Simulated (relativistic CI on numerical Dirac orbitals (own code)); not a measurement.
# Electric-dipole transitions in Hs⁶⁷⁺

Method of calculation: Dirac-Coulomb-Breit CI, orbitals from a KLI potential per configuration, QED by a radiative potential, unscaled Slater integrals (own radial code, finite nucleus).

CI space (outside the closed core [Ar] 3d10): 4s2.4p6.4d5, 4s2.4p6.4d4.4f, 4s2.4p5.4d6, 4s.4p6.4d5.4f, 4p6.4d7, 4p5.4d8, 4s2.4p6.4d3.5s2, 4s2.4p6.4d2.4f.5s2, 4s.4p6.4d3.4f.5s2. Double excitations out of closed p, d and f shells are left out; levels of such configurations are missing from the list, as are those of other unlisted configurations, and high levels can miss mixing partners.

```csv
λ vac (nm),Lower,Upper,A (s⁻¹),E lower (Ry),E upper (Ry)
2.3069,4s2.4p6.4d5 2D_5/2 [1],4s2.4p6.4d4.4f 2P°_3/2 [87],2.00e+12,0.0000,39.5022
2.3127,4s2.4p6.4d5 2D_5/2 [1],4s2.4p6.4d4.4f 2F°_5/2 [85],1.38e+13,0.0000,39.4025
2.3251,4s2.4p6.4d5 2D_5/2 [1],4s2.4p6.4d4.4f 4P°_3/2 [83],1.00e+13,0.0000,39.1922
2.3381,4s2.4p6.4d5 2D_5/2 [1],4s2.4p6.4d4.4f 2G°_7/2 [80],9.39e+11,0.0000,38.9745
2.3488,4s2.4p6.4d5 2D_5/2 [1],4s2.4p6.4d4.4f 2G°_7/2 [78],6.80e+12,0.0000,38.7969
2.3508,4s2.4p6.4d5 6S_5/2 [2],4s2.4p6.4d4.4f 4F°_7/2 [197],5.85e+11,8.8714,47.6352
2.3679,4s2.4p6.4d5 2D_5/2 [1],4s2.4p6.4d4.4f 4D°_7/2 [72],2.68e+12,0.0000,38.4842
2.3863,4s2.4p6.4d5 4G_7/2 [3],4s2.4p6.4d4.4f 4F°_7/2 [197],4.82e+11,9.4477,47.6352
2.3960,4s2.4p6.4d5 4G_7/2 [3],4s2.4p6.4d4.4f 4F°_9/2 [195],4.41e+11,9.4477,47.4802
2.4107,4s2.4p6.4d5 2G_9/2 [6],4s2.4p6.4d4.4f 4F°_7/2 [197],6.58e+11,9.8338,47.6352
2.4155,4s2.4p6.4d5 2H_11/2 [4],4s2.4p6.4d4.4f 6G°_13/2 [190],2.39e+11,9.5415,47.2674
2.4314,4s2.4p6.4d5 4D_3/2 [5],4s2.4p6.4d4.4f 2P°_1/2 [183],2.31e+12,9.5526,47.0318
2.4738,4s2.4p6.4d5 6S_5/2 [2],4s2.4p6.4d4.4f 2D°_5/2 [166],5.05e+11,8.8714,45.7078
2.5011,4s2.4p6.4d5 2H_11/2 [4],4s2.4p6.4d4.4f 4I°_9/2 [168],3.61e+11,9.5415,45.9756
2.5031,4s2.4p6.4d5 6S_5/2 [2],4s2.4p6.4d4.4f 4D°_7/2 [162],1.79e+12,8.8714,45.2768
2.5190,4s2.4p6.4d5 4D_3/2 [5],4s2.4p6.4d4.4f 2P°_3/2 [167],1.29e+12,9.5526,45.7290
2.5225,4s2.4p6.4d5 4G_7/2 [3],4s2.4p6.4d4.4f 2G°_9/2 [165],4.38e+11,9.4477,45.5735
2.5290,4s2.4p6.4d5 2H_11/2 [4],4s2.4p6.4d4.4f 2G°_9/2 [165],1.56e+12,9.5415,45.5735
2.5434,4s2.4p6.4d5 4G_7/2 [3],4s2.4p6.4d4.4f 4D°_7/2 [162],7.77e+11,9.4477,45.2768
2.5497,4s2.4p6.4d5 2G_9/2 [6],4s2.4p6.4d4.4f 2G°_9/2 [165],8.20e+11,9.8338,45.5735
2.5700,4s2.4p6.4d5 2F_7/2 [8],4s2.4p6.4d4.4f 2D°_5/2 [166],9.99e+11,10.2500,45.7078
2.7215,4s2.4p6.4d5 2G_9/2 [6],4s2.4p5.4d6 4F°_7/2 [128],7.01e+11,9.8338,43.3183
2.7262,4s2.4p6.4d5 4G_7/2 [3],4s2.4p5.4d6 2D°_5/2 [122],4.42e+11,9.4477,42.8737
2.7281,4s2.4p6.4d5 2H_11/2 [4],4s2.4p5.4d6 2G°_9/2 [123],9.90e+11,9.5415,42.9448
2.7409,4s2.4p6.4d5 2F_7/2 [8],4s2.4p5.4d6 2F°_5/2 [131],7.63e+11,10.2500,43.4973
2.7558,4s2.4p6.4d5 2D_5/2 [1],4s2.4p5.4d6 2P°_3/2 [46],6.78e+11,0.0000,33.0675
2.7614,4s2.4p6.4d5 2F_7/2 [8],4s2.4p5.4d6 2G°_7/2 [126],6.42e+11,10.2500,43.2506
2.7657,4s2.4p6.4d5 2H_11/2 [4],4s2.4p5.4d6 2H°_11/2 [115],7.65e+11,9.5415,42.4909
2.7673,4s2.4p6.4d5 2G_9/2 [6],4s2.4p5.4d6 2G°_9/2 [119],7.69e+11,9.8338,42.7633
2.7736,4s2.4p6.4d5 2D_5/2 [1],4s2.4p5.4d6 4D°_7/2 [45],2.94e+11,0.0000,32.8546
2.7745,4s2.4p6.4d5 2D_5/2 [1],4s2.4p5.4d6 2D°_5/2 [44],6.84e+11,0.0000,32.8448
2.7758,4s2.4p6.4d5 4G_7/2 [3],4s2.4p5.4d6 4G°_7/2 [111],8.35e+11,9.4477,42.2762
2.7828,4s2.4p6.4d5 6S_5/2 [2],4s2.4p5.4d6 2F°_5/2 [104],8.30e+11,8.8714,41.6175
2.8136,4s2.4p6.4d5 2D_5/2 [7],4s2.4p5.4d6 2F°_7/2 [114],3.69e+11,10.0550,42.4425
2.8284,4s2.4p6.4d5 6S_5/2 [2],4s2.4p5.4d6 6D°_7/2 [97],7.93e+11,8.8714,41.0904
2.8443,4s2.4p6.4d5 2H_11/2 [4],4s2.4p5.4d6 2I°_13/2 [102],4.14e+11,9.5415,41.5795
2.8578,4s2.4p6.4d5 2D_5/2 [1],4s2.4p5.4d6 4D°_7/2 [42],3.42e+11,0.0000,31.8874
2.8615,4s2.4p6.4d5 2G_9/2 [6],4s2.4p5.4d6 4G°_11/2 [106],6.35e+11,9.8338,41.6793
2.8661,4s2.4p6.4d5 4G_7/2 [3],4s2.4p5.4d6 2G°_9/2 [100],7.49e+11,9.4477,41.2426
3.0773,4s2.4p6.4d5 6S_5/2 [2],4s2.4p6.4d4.4f 4D°_7/2 [72],4.17e+11,8.8714,38.4842
3.0811,4s2.4p6.4d5 4G_7/2 [3],4s2.4p6.4d4.4f 2G°_9/2 [81],4.08e+11,9.4477,39.0238
3.0828,4s2.4p6.4d5 2G_9/2 [6],4s2.4p6.4d4.4f 2H°_11/2 [84],5.26e+11,9.8338,39.3939
3.1001,4s2.4p6.4d5 2H_11/2 [4],4s2.4p6.4d4.4f 2I°_13/2 [79],5.97e+11,9.5415,38.9361
3.1132,4s2.4p6.4d5 2F_7/2 [8],4s2.4p6.4d4.4f 2G°_9/2 [88],3.53e+11,10.2500,39.5208
3.1479,4s2.4p6.4d5 2D_5/2 [1],4s2.4p6.4d4.4f 2F°_7/2 [33],2.61e+11,0.0000,28.9488
```

Terms are leading LS components. Brackets give the number of a level in order of energy, since labels repeat. The list gives strong lines, with weight on those to low levels, without lines whose two gauges differ by over a factor of 2.5, among the lowest 200 of 1946 levels, so that lines to higher ones, which can be the strongest, are missing. Levels whose partners in the same complex of configurations lie outside the list can be far off, and so can their lines. Rates are taken at the computed energies, electric ones in the length gauge.

At this charge energies of transitions that change n are usually good to better than 1 %, and those within a shell (Δn = 0) to a few per cent.

LS names give the leading component of a level, which can be under half, so a name can repeat, a term be missing and a line seem to break the LS rules.

Timing: the run behind this took 0.81 s on one thread of Intel Xeon 6975P-C (Granite Rapids). The host was shared with other jobs, which can slow a run.
